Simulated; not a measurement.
Reactions of GeH$_{6}$SeSi (`[SiH3][Se][GeH3]`).

Program: an electronic-structure code. Geometries: PBE0-D4/def2-TZVP. ΔE: electronic, gas phase. CCSD(T)/CBS is the MP2 limit (def2-TZVPP, def2-QZVPP) plus CCSD(T) − MP2 in def2-TZVPP, frozen cores. This one scheme is used for every species, atoms too. Functionals use def2-TZVPP. Open shells (•) are unrestricted, without spin–orbit coupling. Spin–orbit coupling would lower the free atoms: a little for Si; clearly for Ge, Se. For Ge, Se outer-core shells are correlated without core-valence functions, so the limit isn't a true one: a few kJ/mol of doubt a bond, and 10 to 20 or more in all where bonds break to atoms. Scalar relativity is left out up to krypton. One conformer a species, not always the lowest.

```csv
reaction,CCSD(T)/CBS(def2) (kcal/mol)
`[SiH3][Se][GeH3]` + CH₄ → `C[Se][GeH3]` + SiH₄,?
`[SiH3][Se][GeH3]` + `C=O` → `O=C[Se][GeH3]` + SiH₄,?
`[SiH3][Se][GeH3]` + `CN[SiH2]F` → `C[N]([GeH3])[SiH2]F` + `[SiH3][SeH]`,13.0
`[SiH3][Se][GeH3]` + `N=CCF` → `FC/C=N\[SiH3]` + `[GeH3][SeH]`,10.7
`[SiH3][Se][GeH3]` → Ge• + 6 H• + Se• + Si•,591.0
`[SiH3][Se][GeH3]` + `C=C(N)O` → `C=C(N)[O][GeH3]` + `[SiH3][SeH]`,9.8
`[SiH3][Se][GeH3]` + `C[SiH3]` → `[SiH3]C[Se][SiH3]` + GeH₄,26.9
```

**Question.** Fill in the missing values. (Estimate.)

**Answer.** The program gave: `[SiH3][Se][GeH3]` + CH₄ → `C[Se][GeH3]` + SiH₄: +28.9 kcal/mol; `[SiH3][Se][GeH3]` + `C=O` → `O=C[Se][GeH3]` + SiH₄: +13.4 kcal/mol.

Largest T1 diagnostic: 0.015, for `C=O`.

Wall times of runs on species here (4 to 13 atoms): PBE0-D4/def2-TZVPP single point (17 runs), 0.25 to 11 s each on 2 to 4 threads, plus one NVIDIA H100 GPU for one of the runs; PBE0-D4/def2-TZVP vibrational analysis (13 runs), 1.7 s to 3.2 min each on 2 to 4 threads, plus one NVIDIA H100 GPU for one of the runs. They ran on various AMD EPYC, Arm Neoverse and Intel Xeon processors (where recorded). Some hosts and some GPUs were shared, so the times are rough. The program was a development build.
